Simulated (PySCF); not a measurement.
A side-by-side comparison of computed properties.

First species: C7H5O2P.
Structure used (GFN2-xTB), in Å, numbered top down from 1:
```xyz
15
C7H5O2P angstrom
C     -3.3528    1.2265   -0.8824
C     -2.2285    0.8770   -0.6396
C     -0.8956    0.5234   -0.4007
P      0.5106    1.3323   -1.1238
C      1.4954    0.2156   -0.2412
C      2.9830    0.1331   -0.2141
O      0.8388   -0.6664    0.5104
C     -0.4987   -0.5107    0.4329
C     -1.3259   -1.4145    1.2018
O     -2.5325   -1.4091    1.2376
H     -4.3491    1.4970   -1.0659
H      3.2901   -0.7705    0.3071
H      3.3841    0.1226   -1.2257
H      3.4031    0.9965    0.3016
H     -0.7263   -2.1447    1.7800
```

Second species: C4H7NSi.
InChI=1S/C4H7NSi/c5-3-1-2-4-6/h3,5H,1H2,6H3/b5-3-

Levels: CAM-B3LYP/def2-SVPD for dipole moment, HOMO energy, LUMO energy, HOMO–LUMO gap, static isotropic polarisability and electronic spatial extent ⟨r²⟩ about the centre of nuclear charge; TDDFT CAM-B3LYP/def2-SVPD for lowest singlet excitation; TDA CAM-B3LYP/def2-SVPD for lowest triplet excitation (Tamm–Dancoff); GFN2-xTB for rotational constant A and rotational constant C. Geometries: GFN2-xTB. Each species is one conformer at its optimised geometry, gas phase, non-relativistic unless stated; the electronic structure was computed with PySCF and density fitting.

The conformers computed, where there is a choice (atom-mapped SMILES and torsion angles):
- `[CH:1]#[C:2][c:3]1[p:4][c:5]([CH3:6])[o:7][c:8]1[CH:9]=[O:10]`: O7–C8–C9–O10 180°
- `[H]/[N:1]=[CH:2]\[CH2:3][C:4]#[C:5][SiH3:6]`: N1–C2–C3–C4 1°

(1) Which has the higher S1 energy?

(2) Which has the higher LUMO energy?

(3) Which of the two has the higher HOMO energy, and by how much?

(4) Which has the higher rotational constant C?

(5) Which of the two has the higher static isotropic polarisability, and by how much?

(6) Which of the two has the higher T1 energy, and by how much?

(7) Which has the higher ⟨r²⟩?

(8) Which of the two has the higher rotational constant A, and by how much?

Results:

(1) The second: 5.35 eV against 3.54 eV, a difference of 1.81 eV.

(2) The second: 0.96 eV against -1.31 eV, a difference of 2.27 eV.

(3) The first: -8.29 eV against -9.04 eV, a difference of 0.75 eV.

(4) The second: 1.001 GHz against 0.644 GHz, a difference of 0.357 GHz.

(5) The first: 116.4 au against 80.7 au, a difference of 35.7 au.

(6) The second: 4.51 eV against 2.75 eV, a difference of 1.76 eV.

(7) The first: 1669 bohr² against 1129 bohr², a difference of 540 bohr².

(8) The second: 8.048 GHz against 1.959 GHz, a difference of 6.089 GHz.

On the first: No computed singlet falls in the visible range (750 to 380 nm, 1.65 to 3.26 eV); S1 lies 0.28 eV above its blue end. The principal polarisabilities are 66.2, 122.6 and 160.5 au; their mean is the isotropic value. GFN2-xTB frequencies show an imaginary mode (80i cm⁻¹), so this geometry is no minimum at that level.

On the second: The principal polarisabilities are 59.3, 74.1 and 108.8 au; their mean is the isotropic value. In wavenumbers S1 is 43100 cm⁻¹ (1 eV = 8065.54 cm⁻¹).

Run times: of two timed runs behind this (TDDFT CAM-B3LYP/def2-SVPD; inputs of 13 to 15 atoms), the shorter needed 27 s of wall time and the longer 84 s, on one thread of Arm Neoverse V1. The hosts were shared with other jobs, which can slow a run.
